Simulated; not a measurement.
A set of 12 reactions (ligand exchange), with CCSD(T)/CBS values in kJ/mol:

| reaction | ΔE |
| --- | --- |
| `F[C@H]1O[Si@H]1[SiH3]` + `COB(N)O` → `COB(N)O[SiH3]` + `FC1O[SiH2]1` | -82.8 |
| `F[Si]Cl` + CH₃OH → `CO[Si]Cl` + H–F | 16.8 |
| `F[SiH2]C#[C][GeH3]` + `O[SiH2]O` → `O[SiH2]O[SiH2]F` + `C#[C][GeH3]` | -87.3 |
| `[SiH3]CBS` + `N=C(N)O` → `N/C(O)=N\[SiH3]` + `CBS` | -56.2 |
| `O[SiH2]C(O)(F)F` + `CN[SiH2]O` → `CN([SiH2]O)[SiH2]O` + `OC(F)F` | -98.6 |
| `C[C@H](F)[Si@H](F)Cl` + NH₃ → `N[SiH](F)Cl` + `CCF` | -91.5 |
| `BOCCC` + `N=C(O)[SiH3]` → `B/N=C(/O)[SiH3]` + `CCCO` | 44.4 |
| `O[SiH2]C[Si](O)(O)O` + `O[SiH2]F` → `O[Si](O)(O)O[SiH2]F` + `C[SiH2]O` | -106.3 |
| `[F][GeH2][CH2][SiH3]` + `F[SiH2]N[SiH3]` → `F[SiH2]N([SiH3])[SiH3]` + `[CH3][GeH2][F]` | -52.0 |
| `C[N](C)[InH2]` + H–F → `[F][InH2]` + `CNC` | -48.4 |
| `CSBO[SiH3]` + `[OH][Sn]([F])([F])[F]` → `[F][Sn]([F])([F])[O][SiH3]` + `CSBO` | -9.6 |
| `[OH][Hf]([OH])([F])[Cl]` + H–F → `[OH][Hf]([OH])([F])[F]` + HCl | -8.9 |

Isolated molecules relaxed with PBE0-D4/def2-TZVP; ΔE leaves out vibrations. CBS: MP2 limit from def2 TZ/QZ plus the TZ coupled-cluster correction, frozen cores. This one scheme is used for every species. Double bonds are as drawn, so ΔE can hold a change between cis and trans. Functionals use def2-TZVPP. B3LYP here is the variant with VWN-RPA as its local correlation; programs differ in this. Elements past krypton have def2 core potentials. For Ge, Hf, In, Sn outer-core shells are correlated without core-valence functions, which leaves a few kJ/mol of doubt a bond. Scalar relativity is left out up to krypton. One conformer a species, not always the lowest.

**Question.** Give the mean, mean absolute and largest difference (level minus CCSD(T)/CBS, kJ/mol) for: PBE0-D4, B3LYP-D4, ωB97X-V, PBE, PBE0, HF/def2-TZVPP, MP2/def2-TZVPP, SCS-MP2/def2-TZVPP, CCSD/def2-TZVPP, CCSD(T)/def2-TZVPP, MP2/def2-QZVPP, SCS-MP2/def2-QZVPP, MP2/CBS(def2), CCSD/CBS(def2). (An estimate is asked.)

**Answer.** Computed: 
| level | mean | mean absolute | largest |
| --- | --- | --- | --- |
| PBE0-D4 | 2.1 | 5.9 | 18.3 |
| B3LYP-D4 | -2.6 | 4.4 | -14.7 |
| ωB97X-V | -1.2 | 4.2 | -19.3 |
| PBE | 5.0 | 12.1 | 27.8 |
| PBE0 | 1.9 | 7.3 | 18.8 |
| HF/def2-TZVPP | -11.9 | 15.7 | -39.9 |
| MP2/def2-TZVPP | -1.2 | 3.7 | -9.0 |
| SCS-MP2/def2-TZVPP | -3.2 | 3.6 | -12.2 |
| CCSD/def2-TZVPP | -2.0 | 3.0 | -5.6 |
| CCSD(T)/def2-TZVPP | -0.2 | 1.1 | -4.1 |
| MP2/def2-QZVPP | -1.4 | 3.5 | -7.8 |
| SCS-MP2/def2-QZVPP | -3.3 | 3.7 | -12.7 |
| MP2/CBS(def2) | -1.0 | 3.6 | -7.1 |
| CCSD/CBS(def2) | -1.8 | 2.5 | -5.8 |

The largest T1 diagnostic in the set is 0.017, for `C[N](C)[InH2]` (customary mark 0.02).

CCSD(T)/CBS is a level of theory with its own doubt, and the functionals carry their triple-zeta basis error, so these figures describe this set and don't rank the functionals.

Wall-clock times of runs on species here (2 to 15 atoms): PBE0-D4/def2-TZVPP single point (46 runs), 0.15 to 20 s each on 2 to 8 threads, plus one NVIDIA H100 GPU for 4 of the runs; wB97X-V/def2-TZVPP single point (46 runs), 0.4 to 18 s each on 2 to 8 threads, plus one NVIDIA H100 GPU for 4 of the runs; PBE0-D4/def2-TZVP relaxation (46 runs), 0.65 s to 3.6 min each on 2 to 8 threads, plus one NVIDIA H100 GPU for 5 of the runs; PBE0-D4/def2-TZVP vibrational analysis (37 runs), 1.2 s to 9 min each on 2 to 8 threads, plus one NVIDIA H100 GPU for one of the runs. They ran on various AMD EPYC, Arm Neoverse and Intel Xeon processors (where recorded). Some hosts and some GPUs were shared, and the program was a development build.
